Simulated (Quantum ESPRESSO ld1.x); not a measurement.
The numbers below are computed, except where a source is named.
All-electron atom: the americium ion Am9+ in [Hg] 5f3 6p3. Level of theory: scalar-relativistic Kohn-Sham, LDA (Slater exchange, VWN5 correlation), spin-polarised, spherical densities, point nucleus; open shells are filled with parallel spins first (ld1.x of Quantum ESPRESSO 7.5).

Unscreened Slater integrals over Kohn-Sham orbitals (hartree). They are taken over the spin-up orbitals.

F0(5f,5f): 0.85727
F2(5f,5f): 0.44255
F4(5f,5f): 0.29468
F6(5f,5f): 0.21844
F0(5f,6p): 0.69093
F2(5f,6p): 0.31401
G2(5f,6p): 0.18298
G4(5f,6p): 0.14303
F0(5f,6s): 0.76207
G3(5f,6s): 0.23087
F0(5f,5d): 0.95764
F2(5f,5d): 0.47702
F4(5f,5d): 0.31409
G1(5f,5d): 0.57928
G3(5f,5d): 0.36171
G5(5f,5d): 0.25964
F0(6p,6p): 0.61389
F2(6p,6p): 0.33981
F0(6p,6s): 0.65334
G1(6p,6s): 0.41736
F0(6p,5d): 0.73248
F2(6p,5d): 0.26870
G1(6p,5d): 0.080381
G3(6p,5d): 0.079145
F0(6s,6s): 0.70711
F0(6s,5d): 0.82054
G2(6s,5d): 0.14675
F0(5d,5d): 1.1108
F2(5d,5d): 0.58982
F4(5d,5d): 0.40321

Derived for the open shells (J is the average intra-shell exchange parameter used in DFT+U). 5f: F4/F2 = 0.666, F6/F2 = 0.494, J = (286 F2 + 195 F4 + 250 F6)/6435 = 0.03709 hartree. 6p: J = F2/5 = 0.06796 hartree.

Time and hardware: the run behind this took 1 s (wall time) on one thread (processor not recorded).
